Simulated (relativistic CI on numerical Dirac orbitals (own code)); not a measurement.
**Sensitivity of the levels of Fl63+ to α and to the nuclear radius**

These numbers are calculated, not measured: Dirac-Coulomb-Breit CI, separate exchange-only KLI orbitals for each configuration, derivatives by finite differences, unscaled Slater integrals, QED left out (own radial code, finite nucleus).

CI space (outside the closed core [Ar] 3d10 4p6 4d10): 4s2 4f5, 4s2 4f4 5s, 4s2 4f3 5s2, 4s 4f4 5s2, 4f5 5s2. Levels of other configurations are missing.

With x = (α/α₀)² − 1 an excitation energy changes as ω = ω₀ + qx; K = 2q/ω₀ is the relative enhancement. Terms are leading LS components, so labels can repeat. The field-shift factor is F = δν/δ⟨r²⟩ for the transition from the lowest level.

Lowest level 4s2 4f5 4G°_5/2.

```
           Level  ω₀ (cm⁻¹)  q (cm⁻¹)  F (GHz/fm²)
 4s2 4f5 4G°_7/2     334720    354400          154
 4s2 4f5 6H°_5/2     350423    353700          155
 4s2 4f5 4F°_3/2     359548    353100          156
4s2 4f5 2L°_15/2     382624    336300          154
 4s2 4f5 4D°_1/2     383255    355900          159
 4s2 4f5 2H°_9/2     401217    354200          161
4s2 4f5 2I°_11/2     414554    348900          160
4s2 4f5 2K°_13/2     421768    347900          161
 4s2 4f5 2G°_7/2     449301    367100          169
 4s2 4f5 2H°_9/2     477970    363800          171
 4s2 4f5 2D°_5/2     497578    357800          169
4s2 4f5 2H°_11/2     513329    362000          173
 4s2 4f5 4P°_3/2     522176    353700          170
```

At this charge energies of transitions that change n are usually good to better than 1 %, and those within a shell (Δn = 0) to a few per cent.

(1) Which transition from the lowest level has the largest |K|?

Results:

(1) 4s2 4f5 4G°_7/2 at 334720 cm⁻¹, K = 2.12.
